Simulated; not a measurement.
Values are calculated unless marked as measured or tabulated.
Np49+, configuration [Kr] 4d8 (the NIST ground configuration). Code: a radial shooting solver on a logarithmic mesh with Libxc functionals. Model: scalar-relativistic Kohn-Sham, r2SCAN, spin-polarised, spherical densities, finite nucleus; open shells are filled with parallel spins first (spin-orbit coupling, left out, can overturn this in heavy ions); meta-GGA in the generalised Kohn-Sham scheme; Fermi nuclear charge, rms radius 5.7436 fm. Some entries of the table are withheld. Estimate them.

orbital  occ.  eigenvalue (eV)  <r> (bohr)
1s up       1        -121545.4     0.01344
1s down     1        -121545.4     0.01344
2s up       1        -24800.42     0.05638
2s down     1        -24796.12     0.05638
2p up       3        -20946.80     0.05268
2p down     3        -20943.18     0.05268
3s up       1        -8035.075      0.1443
3s down     1        -8034.157      0.1443
3p up       3        -6958.298      0.1483
3p down     3        -6957.053      0.1483
3d up       5        -6054.048      0.1347
3d down     5        -6051.055      0.1347
4s up       1        -3567.974      0.2947
4s down     1        -3559.285      0.2948
4p up       3        -3181.021      0.3102
4p down     3        -3172.567      0.3104
4d up       5        -2820.715      0.3099
4d down     3        -2812.093      0.3101
4f up       0        -2491.328      0.2857
4f down     0        -2484.339      0.2855
5s up       0        -1974.649      0.5130
5s down     0        -1970.011      0.5138
5p up       0              (1)      0.5422
5p down     0              (2)      0.5433
5d up       0        -1639.346      0.5574
5d down     0        -1635.564      0.5586

Answer. 
(1) 5p up eigenvalue (eV): -1804.062
(2) 5p down eigenvalue (eV): -1799.899

The run behind this needed 0.24 s of wall time on one thread of Arm Neoverse N1. The host was shared with other jobs.
